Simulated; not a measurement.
Problem. Coulomb parameter of the 5f shell of the plutonium ion Pu+ in the model configuration [Rn] 5f5 7s1 7p1, as a second difference U = [E(n + 0.25) + E(n - 0.25) - 2 E(n)] / (0.25)^2 with all orbitals relaxed. "Bare": the charge of the atom changes with n. "Screened": the 7p shell takes up the change at fixed total charge, which measures U(5f,5f) + U(7p,7p) - 2 U(5f,7p). Calculated with a radial shooting solver on a logarithmic mesh with Libxc functionals: scalar-relativistic Kohn-Sham, LDA (Slater exchange, Perdew-Wang correlation), spin-unpolarised, spherical densities, finite nucleus; Fermi nuclear charge, rms radius 5.8948 fm. Estimate both.

Solution. U(bare) = 11.987 eV, U(screened by 7p) = 5.083 eV, against the Slater integral F0(5f,5f) = 18.949 eV with frozen orbitals.

Cost: 5 timed runs behind this needed 0.27 to 0.29 s of wall time each (median 0.27 s), on one thread (processor not recorded).
